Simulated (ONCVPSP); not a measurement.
**Building the ONCV potential for I (Z = 53) (PBE, scalar-relativistic).**

I, optimised norm-conserving Vanderbilt (ONCV), made with ONCVPSP 4.0.1 (PBE, scalar-relativistic). Core [Kr], reference 4d10 5s2 5p4 (charge +1). Waves: 5s: rc 1.60 bohr, ncon 4, nbas 9, qcut 4.8 1/bohr, 2 projectors, debl 1.6 Ha; 5p: rc 1.55 bohr, ncon 4, nbas 8, qcut 5.3 1/bohr, 2 projectors, debl 0.6 Ha; 4d: rc 0.90 bohr, ncon 5, nbas 9, qcut 11 1/bohr, 1 projector. Local part: polynomial inside 0.65 bohr (lpopt 4, dvloc0 4 Ha). Core correction: none.

All-electron outer shells of the reference configuration (PBE, scalar-relativistic, ld1.x):

```tsv
shell	level (eV)	outermost node (bohr)	outermost maximum (bohr)
4s	-190.16	0.37	0.68
4p	-137.13	0.37	0.72
4d	-59.81	0.35	0.78
5s	-26.25	0.88	1.70
5p	-15.35	0.96	1.97
```

**Question.** Is a potential produced?

**Answer.** No. ONCVPSP 4.0.1 stopped with "ERROR pspot: first pseudo wave function has node, program will stop": the optimised pseudo-wave of the first projector has a node, so the radial equation cannot be inverted for a potential. It happened in the s channel.

The ONCVPSP run behind this lasted 0.24 s of wall time on one thread (processor not recorded).
